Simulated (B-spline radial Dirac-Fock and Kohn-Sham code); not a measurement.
Compton profile of Es⁷⁵⁺

System: the Es⁷⁵⁺ ion in the configuration 1s2 2s2 2p6 3s2 3p6 3d6.

These are calculated numbers from a radial atomic solver; the model is the impulse approximation on Dirac-Fock orbitals of the configuration average with a finite nucleus. pz is in atomic units of momentum; subshell profiles are per electron, for a selection of subshells; open shells are spread over both j values by their weights.

| pz | J total | J 3s1/2 | J 3p1/2 | J 3d5/2 |
| --- | --- | --- | --- | --- |
| 0 | 0.5524 | 0.0495 | 0.0289 | 0.0216 |
| 1 | 0.5510 | 0.0489 | 0.0289 | 0.0216 |
| 1.2 | 0.5505 | 0.0486 | 0.0289 | 0.0216 |
| 1.4 | 0.5498 | 0.0483 | 0.0289 | 0.0216 |
| 1.6 | 0.5490 | 0.0480 | 0.0289 | 0.0216 |
| 1.8 | 0.5481 | 0.0476 | 0.0289 | 0.0216 |
| 2 | 0.5471 | 0.0471 | 0.0289 | 0.0216 |
| 2.5 | 0.5441 | 0.0459 | 0.0289 | 0.0216 |
| 3 | 0.5404 | 0.0444 | 0.0288 | 0.0216 |
| 4 | 0.5311 | 0.0408 | 0.0287 | 0.0216 |
| 5 | 0.5190 | 0.0366 | 0.0284 | 0.0215 |
| 7 | 0.4873 | 0.0275 | 0.0272 | 0.0214 |
| 10 | 0.4246 | 0.0155 | 0.0235 | 0.0208 |
| 15 | 0.3077 | 0.00559 | 0.0143 | 0.0176 |
| 20 | 0.2127 | 0.00414 | 0.00651 | 0.0125 |
| 30 | 0.1074 | 0.00307 | 0.00136 | 0.00426 |
| 40 | 0.05925 | 0.00110 | 0.00113 | 0.00120 |
| 60 | 0.02183 | 0.000145 | 0.000684 | 0.000105 |
| 100 | 0.005632 | 0.000103 | 0.000121 | 2.30e-06 |

J(0) = 0.5524. The 3p3/2 subshell gives the largest part, 23 %.

Mean momentum ⟨p⟩ by subshell (a.u.): 1s1/2 129, 2s1/2 46.1, 2p1/2 59.3, 2p3/2 45.4, 3s1/2 23.5, 3p1/2 27.8, 3p3/2 23.8, 3d3/2 28.3, 3d5/2 27.2.
